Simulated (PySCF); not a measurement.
C6H13Te, charge +1, singlet, geometry from GFN2-xTB (a state made from the parent by changing its charge) (all electrons, no relativity); SVWN5/STO-3G (PySCF).

The PySCF input:
```python
from pyscf import gto, scf, dft

mol = gto.M(
    atom='''
C     2.885814   -0.176354   -0.321005
C     1.476092   -0.594008   -0.295178
C     1.182974   -1.992809   -0.631493
Te    0.115094    0.815731    0.240361
C    -1.876926   -0.191222    0.118074
C    -2.274181   -0.456228   -1.321395
C    -1.962964   -1.407693    1.018775
H     3.254468   -0.209500   -1.351071
H     3.042804    0.828669    0.069625
H     3.503846   -0.887914    0.231916
H     0.214925   -2.121004   -1.110019
H     1.165541   -2.580280    0.292580
H     1.965482   -2.419789   -1.257740
H    -2.502791    0.608281    0.526332
H    -2.214542    0.447785   -1.925111
H    -1.665406   -1.228454   -1.786152
H    -3.307834   -0.798787   -1.336766
H    -3.006433   -1.713199    1.082204
H    -1.397193   -2.249855    0.630139
H    -1.622627   -1.184080    2.028602
''',
    basis='sto-3g',
    charge=1,
    spin=0,
    verbose=4,
)

mf = dft.RKS(mol)
mf.xc = 'lda,vwn'
mf.grids.radi_method = dft.radi.gauss_chebyshev
mf.kernel()
```

Problem. Write the output that PySCF gives for this input, abridged.

Solution. 
```
PySCF version 2.14.0

[INPUT] verbose = 4
[INPUT] num. atoms = 20
[INPUT] num. electrons = 100
[INPUT] charge = 1
[INPUT] spin (= nelec alpha-beta = 2S) = 0
[INPUT] symmetry False subgroup None
[INPUT] Mole.unit = angstrom
[INPUT] Symbol           X                Y                Z      unit          X                Y                Z       unit  Magmom
[...]
nuclear repulsion = 693.091701958078
number of shells = 42
number of NR pGTOs = 210
number of NR cGTOs = 70
basis = sto-3g
ecp = {}

******** <class 'pyscf.dft.rks.RKS'> ********
method = RKS
initial guess = minao
damping factor = 0
level_shift factor = 0
DIIS = <class 'pyscf.scf.diis.CDIIS'>
diis_start_cycle = 1
diis_space = 8
diis_damp = 0
SCF conv_tol = 1e-09
SCF conv_tol_grad = None
SCF max_cycles = 50
direct_scf = True
direct_scf_tol = 1e-13
XC library pyscf.dft.libxc version 7.1.2
    S. Lehtola, C. Steigemann, M. J. T. Oliveira, and M. A. L. Marques,  SoftwareX 7, 1–5 (2018)
XC functionals = lda,vwn
    P. A. M. Dirac,  Math. Proc. Cambridge Philos. Soc. 26, 376 (1930)
    F. Bloch,  Z. Phys. 57, 545 (1929)
    S. H. Vosko, L. Wilk, and M. Nusair,  Can. J. Phys. 58, 1200 (1980)
radial grids: Gauss-Chebyshev [JCP 108, 3226 (1998); DOI:10.1063/1.475719) radial grids
becke partition: Becke, JCP 88, 2547 (1988); DOI:10.1063/1.454033
pruning grids: <function nwchem_prune>
grids dens level: 3
symmetrized grids: False
atomic radii adjust function: <function treutler_atomic_radii_adjust>
small_rho_cutoff = 0
Set gradient conv threshold to 3.16228e-05
Initial guess from minao.
tot grids = 228088
init E= -6755.28761693369
[...]
cycle= 1 E= -6774.23568546741  delta_E= -18.9  |g|= 0.558  |ddm|= 5.41
[...]
cycle= 2 E= -6773.36178367457  delta_E= 0.874  |g|=  1.3  |ddm|=    4
[...]
cycle= 3 E= -6774.39457120612  delta_E= -1.03  |g|= 0.356  |ddm|= 3.19
[...]
cycle= 4 E= -6774.43188529025  delta_E= -0.0373  |g|= 0.141  |ddm|= 0.458
[...]
cycle= 5 E= -6774.43565365138  delta_E= -0.00377  |g|= 0.108  |ddm|= 0.187
[...]
cycle= 6 E= -6774.44008976456  delta_E= -0.00444  |g|= 0.0222  |ddm|= 0.169
[...]
cycle= 7 E= -6774.44025159244  delta_E= -0.000162  |g|= 0.00821  |ddm|= 0.0379
[...]
cycle= 8 E= -6774.44027120514  delta_E= -1.96e-05  |g|= 0.00331  |ddm|= 0.0116
[...]
cycle= 9 E= -6774.44027603037  delta_E= -4.83e-06  |g|= 0.00029  |ddm|= 0.0062
[...]
cycle= 10 E= -6774.44027605195  delta_E= -2.16e-08  |g|= 0.00014  |ddm|= 0.000288
[...]
cycle= 11 E= -6774.44027606127  delta_E= -9.32e-09  |g|= 7.9e-06  |ddm|= 0.000299
[...]
cycle= 12 E= -6774.44027606132  delta_E= -4.27e-11  |g|= 2e-06  |ddm|= 1.82e-05
[...]
Extra cycle  E= -6774.44027606131  delta_E= 5.46e-12  |g|= 6.54e-06  |ddm|= 1.46e-05
converged SCF energy = -6774.44027606131
```
